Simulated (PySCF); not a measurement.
Compound: C₅H₉NO₃Si.
Bonds: C1–O2, O2–C3, C3–C4, C4–N5 (aromatic), N5–O6 (aromatic), O6–C7 (aromatic), C7–C8 (aromatic), C8–O9, O9–Si10, C4–C8 (aromatic). Hydrogens: H11, H12, H13 on C1; H14, H15 on C3; H16 on C7; H17, H18, H19 on Si10.

NICS is the negative of the GIAO shielding at a point without a nucleus: at the ring centre (0) and 1 Å above and below it (1); zz is the component along the ring normal. Level: GIAO PBE0/pcSseg-1 (PySCF, non-relativistic, gas phase) on the GFN2-xTB geometry, one conformer.

Ring bond lengths (Å), with Mayer bond orders in brackets: C4–N5 1.307 (1.58), N5–O6 1.349 (1.02), O6–C7 1.341 (1.06), C7–C8 1.367 (1.55), C8–C4 1.430 (1.17).

Task: Give the NICS values of each ring in ppm.

Result: 
```
          ring                                                     type  NICS(0)  NICS(1), two faces  NICS(1)zz, two faces  rms pucker (Å)  centre to ring atoms, mean (Å)
C4–N5–O6–C7–C8  5-membered ring with N and O; formal bonds all aromatic    -12.6       -10.9 / -10.7         -25.8 / -24.9            0.00                            1.16
```

Task: What can be read from them?

Result: 
- C4–N5–O6–C7–C8: mean NICS(1)zz -25.4 ppm, shielded. For a flat ring without four-coordinate atoms the NICS criterion counts such a value as aromatic.

Task: How equal are the bonds by HOMA? HOMA takes Krygowski's 1993 parameters.

Result: 
- C4–N5–O6–C7–C8: HOMA 0.58; the largest term is that of O6–C7, α(R − Ropt)² = 0.91.

Task: At the second NICS(1) probe listed for ring C4–N5–O6–C7–C8, 1 Å off the ring, what do the in-plane components average?

Result: The isotropic value is a third of the trace: (3 × -10.7 − (-24.9))/2 = -3.6 ppm.

Shape of the structure used: `[CH3:1][O:2][CH2:3][c:4]1[n:5][o:6][cH:7][c:8]1[O:9][SiH3:10]`: C1–O2–C3–C4 74°, O2–C3–C4–N5 -69°, C7–C8–O9–Si10 3°.

The PBE0/pcSseg-1 NMR shielding run behind this (19 atoms in its input) took 1.7 min of wall time on one thread of Arm Neoverse N1, with a peak memory of 1.1 GiB. The host was shared with other jobs, which can slow a run.
